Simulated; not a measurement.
Values are calculated unless marked as measured or tabulated.
Os IV, 73 electrons, occupied as [Xe] 4f14 5d4 5f1 (not the ground configuration). Level of theory: scalar-relativistic Kohn-Sham, exchange-only PBE, spin-polarised, spherical densities, point nucleus; open shells are filled with parallel spins first (spin-orbit coupling, left out, can overturn this in heavy ions) (a radial shooting solver on a logarithmic mesh with Libxc functionals).

Local quantities along the radius. ELF = 1/(1 + alpha^2) is the electron localisation function; alpha = (tau - tau_W)/tau_unif compares the Pauli kinetic energy density with that of the uniform gas (summed over spins); r v_xc is r times the local exchange-correlation potential of spin up (hartree bohr). tau is taken from the large components.

| r (bohr) | ELF | alpha | r v_xc |
|---|---|---|---|
| 0.0007738 | 1.000 | 0.02205 | -0.1263 |
| 0.0009009 | 0.999 | 0.02255 | -0.1325 |
| 0.001057 | 0.999 | 0.02325 | -0.1407 |
| 0.001231 | 0.999 | 0.02414 | -0.1502 |
| 0.001444 | 0.999 | 0.02534 | -0.1623 |
| 0.001681 | 0.999 | 0.02680 | -0.1757 |
| 0.001973 | 0.999 | 0.02879 | -0.1921 |
| 0.002297 | 0.999 | 0.03121 | -0.2098 |
| 0.002696 | 0.999 | 0.03451 | -0.2308 |
| 0.003138 | 0.999 | 0.03862 | -0.2528 |
| 0.003683 | 0.998 | 0.04435 | -0.2781 |
| 0.004287 | 0.997 | 0.05169 | -0.3040 |
| 0.005031 | 0.996 | 0.06231 | -0.3328 |
| 0.005904 | 0.994 | 0.07740 | -0.3628 |
| 0.006873 | 0.990 | 0.09809 | -0.3915 |
| 0.008066 | 0.983 | 0.1305 | -0.4212 |
| 0.00939 | 0.969 | 0.1775 | -0.4478 |
| 0.01102 | 0.939 | 0.2551 | -0.4728 |
| 0.01283 | 0.879 | 0.3718 | -0.4930 |
| 0.01505 | 0.759 | 0.5634 | -0.5099 |
| 0.01752 | 0.594 | 0.8264 | -0.5224 |
| 0.02057 | 0.428 | 1.155 | -0.5334 |
| 0.02394 | 0.342 | 1.387 | -0.5470 |
| 0.0281 | 0.345 | 1.378 | -0.5800 |
| 0.03271 | 0.432 | 1.146 | -0.6404 |
| 0.03838 | 0.576 | 0.8573 | -0.7217 |
| 0.04504 | 0.696 | 0.6615 | -0.7996 |
| 0.05244 | 0.742 | 0.5897 | -0.8568 |
| 0.06154 | 0.709 | 0.6412 | -0.8912 |
| 0.07164 | 0.587 | 0.8384 | -0.8984 |
| 0.08407 | 0.416 | 1.184 | -0.8918 |
| 0.09787 | 0.345 | 1.378 | -0.9061 |
| 0.1148 | 0.427 | 1.159 | -0.9919 |
| 0.1337 | 0.594 | 0.8272 | -1.108 |
| 0.1569 | 0.710 | 0.6388 | -1.195 |
| 0.1827 | 0.700 | 0.6552 | -1.210 |
| 0.2143 | 0.523 | 0.9559 | -1.154 |
| 0.2515 | 0.299 | 1.531 | -1.074 |
| 0.2928 | 0.304 | 1.513 | -1.106 |
| 0.3436 | 0.525 | 0.9514 | -1.280 |
| 0.4001 | 0.687 | 0.6749 | -1.400 |
| 0.4695 | 0.708 | 0.6427 | -1.421 |
| 0.5465 | 0.616 | 0.7899 | -1.349 |
| 0.6414 | 0.442 | 1.124 | -1.225 |
| 0.7467 | 0.337 | 1.401 | -1.131 |
| 0.8762 | 0.391 | 1.247 | -1.123 |
| 1.02 | 0.542 | 0.9185 | -1.161 |
| 1.197 | 0.642 | 0.7475 | -1.163 |
| 1.394 | 0.624 | 0.7758 | -1.111 |
| 1.635 | 0.507 | 0.9858 | -1.012 |
| 1.919 | 0.327 | 1.435 | -0.8882 |
| 2.234 | 0.163 | 2.270 | -0.7724 |
| 2.622 | 0.061 | 3.926 | -0.6801 |
| 3.052 | 0.028 | 5.902 | -0.6193 |
| 3.582 | 0.020 | 6.977 | -0.5763 |
| 4.17 | 0.018 | 7.379 | -0.5420 |
| 4.893 | 0.014 | 8.509 | -0.4797 |
| 5.697 | 0.008 | 11.24 | -0.4407 |
| 6.685 | 0.003 | 18.01 | -0.4322 |
| 7.782 | 0.001 | 34.64 | -0.3813 |
| 9.133 | 0.000 | 90.06 | -0.2613 |
| 10.63 | 0.000 | 299.6 | -0.1473 |

On this mesh the ELF has minima near r = 0.024, 0.098, 0.25, 0.75 bohr, which separate the shells, and maxima near 0.052 (0.74), 0.16 (0.71), 0.47 (0.71), 1.2 (0.64).

Run time: the calculation behind this took 0.41 s of wall time on one thread of Arm Neoverse N1. The host was shared, so the time is rough.
